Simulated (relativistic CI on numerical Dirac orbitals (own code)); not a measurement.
# Electric-dipole lines of Hs⁹⁺

These numbers are calculated, not measured: Dirac-Coulomb-Breit CI, KLI orbitals optimised for each configuration, model QED, unscaled Slater integrals (own radial code, finite nucleus).

CI space (outside the closed core [Xe] 4f14 5d10): 5f13 6s2 6p6, 5f14 6s2 6p5, 5f13 6s2 6p5 6d, 5f12 6s2 6p6 6d, 5f14 6s 6p6, 5f13 6s2 6p5 6f, 5f13 6s 6p6 6d, 5f12 6s2 6p6 7s, 5f13 6s2 6p5 7s, 5f12 6s2 6p6 5g, 5f13 6s2 6p5 6g. Double excitations out of closed p, d and f shells are left out; levels of such configurations are missing from the list, as are those of other unlisted configurations, and high levels can miss mixing partners.

```csv
λ vac (nm),Lower,Upper,A (s⁻¹),gf,Branching (%)
16.778,5f14 6s2 6p5 2P°_3/2 [1],5f14 6s 6p6 2S_1/2 [192],2.29e+11,1.93e+00,96.3
17.146,5f14 6s2 6p5 2P°_3/2 [1],5f13 6s2 6p5 7s 4D_1/2 [175],3.11e+10,2.74e-01,96.6
19.255,5f13 6s2 6p6 2F°_7/2 [2],5f12 6s2 6p6 6d 2D_5/2 [171],8.69e+10,2.90e+00,92.2
19.267,5f13 6s2 6p6 2F°_5/2 [3],5f12 6s2 6p6 6d 2D_3/2 [199],7.94e+10,1.77e+00,99.8
19.363,5f13 6s2 6p6 2F°_7/2 [2],5f12 6s2 6p6 6d 2F_5/2 [169],2.62e+10,8.83e-01,98.4
19.395,5f13 6s2 6p6 2F°_7/2 [2],5f13 6s2 6p5 7s 2F_5/2 [168],2.96e+10,1.00e+00,99.2
19.563,5f13 6s2 6p6 2F°_7/2 [2],5f12 6s2 6p6 6d 2D_5/2 [163],3.55e+10,1.22e+00,90.0
19.632,5f13 6s2 6p6 2F°_5/2 [3],5f12 6s2 6p6 6d 2F_7/2 [197],7.80e+09,3.61e-01,99.7
19.634,5f13 6s2 6p6 2F°_5/2 [3],5f12 6s2 6p6 6d 2D_3/2 [196],1.35e+11,3.12e+00,99.9
19.639,5f13 6s2 6p6 2F°_7/2 [2],5f13 6s2 6p5 7s 4F_5/2 [162],6.08e+10,2.11e+00,93.2
19.661,5f13 6s2 6p6 2F°_5/2 [3],5f12 6s2 6p6 6d 2D_5/2 [195],6.04e+10,2.10e+00,98.7
19.682,5f13 6s2 6p6 2F°_7/2 [2],5f13 6s2 6p5 7s 2F_7/2 [161],1.13e+11,5.23e+00,99.3
19.751,5f13 6s2 6p6 2F°_7/2 [2],5f12 6s2 6p6 6d 2G_9/2 [159],1.61e+11,9.43e+00,100.0
19.764,5f13 6s2 6p6 2F°_5/2 [3],5f12 6s2 6p6 6d 2F_5/2 [194],2.30e+11,8.09e+00,99.8
19.765,5f13 6s2 6p6 2F°_7/2 [2],5f12 6s2 6p6 6d 2F_7/2 [158],1.04e+11,4.86e+00,100.0
19.831,5f13 6s2 6p6 2F°_5/2 [3],5f12 6s2 6p6 6d 2G_7/2 [193],2.18e+11,1.03e+01,99.9
19.900,5f13 6s2 6p6 2F°_7/2 [2],5f12 6s2 6p6 6d 2G_7/2 [153],5.82e+10,2.76e+00,98.8
19.910,5f13 6s2 6p6 2F°_7/2 [2],5f12 6s2 6p6 6d 2H_9/2 [151],5.34e+10,3.17e+00,100.0
20.105,5f13 6s2 6p6 2F°_7/2 [2],5f12 6s2 6p6 6d 2G_7/2 [143],5.43e+09,2.63e-01,86.6
20.117,5f13 6s2 6p6 2F°_7/2 [2],5f12 6s2 6p6 6d 4G_5/2 [142],6.87e+09,2.50e-01,94.7
20.126,5f13 6s2 6p6 2F°_7/2 [2],5f12 6s2 6p6 6d 4H_7/2 [141],1.86e+10,9.04e-01,91.5
20.277,5f13 6s2 6p6 2F°_5/2 [3],5f12 6s2 6p6 6d 4H_7/2 [184],1.15e+10,5.67e-01,99.5
20.782,5f13 6s2 6p6 2F°_7/2 [2],5f13 6s2 6p5 7s 2G_9/2 [123],9.37e+09,6.07e-01,100.0
20.804,5f14 6s2 6p5 2P°_3/2 [1],5f13 6s2 6p5 6d 2D_5/2 [69],4.15e+10,1.62e+00,44.0
20.946,5f13 6s2 6p6 2F°_7/2 [2],5f13 6s2 6p5 7s 2F_5/2 [120],1.21e+10,4.79e-01,99.4
21.278,5f14 6s2 6p5 2P°_3/2 [1],5f13 6s2 6p5 6d 2D_3/2 [63],3.28e+10,8.91e-01,99.9
21.346,5f13 6s2 6p6 2F°_5/2 [3],5f12 6s2 6p6 6d 2D_3/2 [156],1.19e+10,3.25e-01,100.0
21.410,5f14 6s2 6p5 2P°_3/2 [1],5f13 6s2 6p5 6d 2S_1/2 [61],3.41e+10,4.68e-01,99.6
21.510,5f14 6s2 6p5 2P°_3/2 [1],5f13 6s2 6p5 6d 2D_5/2 [60],1.09e+10,4.52e-01,62.1
21.540,5f13 6s2 6p6 2F°_7/2 [2],5f12 6s2 6p6 6d 2G_9/2 [104],6.40e+09,4.45e-01,100.0
21.604,5f14 6s2 6p5 2P°_3/2 [1],5f13 6s2 6p5 6d 2P_3/2 [57],4.02e+10,1.12e+00,100.0
21.719,5f14 6s2 6p5 2P°_3/2 [1],5f13 6s2 6p5 6d 2D_5/2 [54],6.04e+09,2.56e-01,75.9
21.901,5f14 6s2 6p5 2P°_3/2 [1],5f13 6s2 6p5 6d 2D_5/2 [49],1.35e+10,5.83e-01,92.6
21.927,5f13 6s2 6p6 2F°_7/2 [2],5f12 6s2 6p6 6d 4H_9/2 [92],3.99e+09,2.88e-01,100.0
21.951,5f14 6s2 6p5 2P°_3/2 [1],5f13 6s2 6p5 6d 2D_5/2 [48],9.80e+09,4.25e-01,82.0
23.596,5f13 6s2 6p6 2F°_5/2 [3],5f12 6s2 6p6 6d 2F_7/2 [99],8.62e+09,5.76e-01,89.4
23.793,5f13 6s2 6p6 2F°_7/2 [2],5f13 6s2 6p5 6d 2D_5/2 [69],5.28e+10,2.69e+00,56.0
23.897,5f13 6s2 6p6 2F°_7/2 [2],5f13 6s2 6p5 6d 2G_9/2 [67],5.29e+10,4.53e+00,100.0
23.910,5f13 6s2 6p6 2F°_5/2 [3],5f13 6s2 6p5 6d 2G_7/2 [90],4.08e+10,2.80e+00,99.2
23.985,5f13 6s2 6p6 2F°_5/2 [3],5f12 6s2 6p6 6d 4F_7/2 [89],5.52e+09,3.81e-01,88.2
24.041,5f13 6s2 6p6 2F°_7/2 [2],5f12 6s2 6p6 6d 4F_9/2 [66],8.01e+09,6.94e-01,100.0
24.064,5f13 6s2 6p6 2F°_5/2 [3],5f13 6s2 6p5 6d 2D_3/2 [88],6.15e+10,2.13e+00,97.1
24.135,5f13 6s2 6p6 2F°_5/2 [3],5f12 6s2 6p6 6d 4F_7/2 [87],6.96e+09,4.86e-01,97.7
24.721,5f13 6s2 6p6 2F°_7/2 [2],5f13 6s2 6p5 6d 2D_5/2 [60],6.54e+09,3.59e-01,37.4
25.150,5f13 6s2 6p6 2F°_7/2 [2],5f13 6s2 6p5 6d 2F_7/2 [51],3.05e+09,2.32e-01,99.9
```

Terms are leading LS components. Brackets give the number of a level in order of energy, since labels repeat. The list gives strong lines, with weight on those to low levels, without lines whose two gauges differ by over a factor of 2.5, among the lowest 200 of 776 levels, so that lines to higher ones, which can be the strongest, are missing. Levels whose partners in the same complex of configurations lie outside the list can be far off, and so can their lines. Rates are taken at the computed energies, electric ones in the length gauge.

At this charge transitions that keep the count of f electrons are usually good to a few per cent. Levels and lines within the n = 5 or 6 shells can be off by up to 10 % or somewhat more, and those that change n by about 2 %, since core polarisation is missing. Levels that differ in their count of f electrons can be misplaced by several ten thousand cm⁻¹, since the correlation energy of f electrons is missing or only estimated; rates across such gaps can be off by orders of magnitude. The computed lowest level isn't the tabulated ground level, which NIST ASD gives as 5f13 2F°7/2; for such ions that label comes from theory and may be the wrong one.

LS names give the leading component of a level, which can be under half, so a name can repeat, a term be missing and a line seem to break the LS rules.

Run time: the run behind this took 1.4 s of wall time on one thread of Arm Neoverse V2. The host was shared with other jobs.
